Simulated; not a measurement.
Results of a calculation; reference values are marked as such.
Fm2+, configuration [Hg] 5f12 6p5 7s1 (not the ground configuration). Code: a radial shooting solver on a logarithmic mesh with Libxc functionals. Model: Dirac Kohn-Sham, PBE, spin-unpolarised, spherical densities, point nucleus; open shells are shared between the two j in proportion to 2j + 1.

Normalised radial functions P(r) = r R(r) (large component), r in bohr:

```
   r/bohr * 6p1/2 (the largest magnitude, 1.01, reaches the edge; | marks zero)
0.0005016                             *
0.0006852                             *
0.0009361                             *
 0.001289                             |*
 0.001761                             |*
 0.002406                             |*
 0.003287                             |*
 0.004527                             | *
 0.006184                             |  *
 0.008448                             |  *
  0.01154                             |   *
  0.01589                             |    *
  0.02171                             |    *
  0.02967                             |   *
  0.04053                             |*
  0.05581                          *  |
  0.07625                      *      |
   0.1042                       *     |
   0.1423                             | *
    0.196                             |        *
   0.2677                             |     *
   0.3658                     *       |
   0.4997               *             |
   0.6826                            *|
   0.9401                             |                   *
    1.284                             |                          *
    1.755                             |                  *
    2.397                             |       *
    3.301                             | *
     4.51                             *
    6.161                             *
    8.417                             *
```

6p1/2: eigenvalue -55.289 eV, 4 radial nodes at r = 0.0451, 0.135, 0.311, 0.689 bohr, <r> = 1.39 bohr, 90 % of the charge inside 2.00 bohr.

The run behind this took 0.22 s on one thread (processor not recorded).
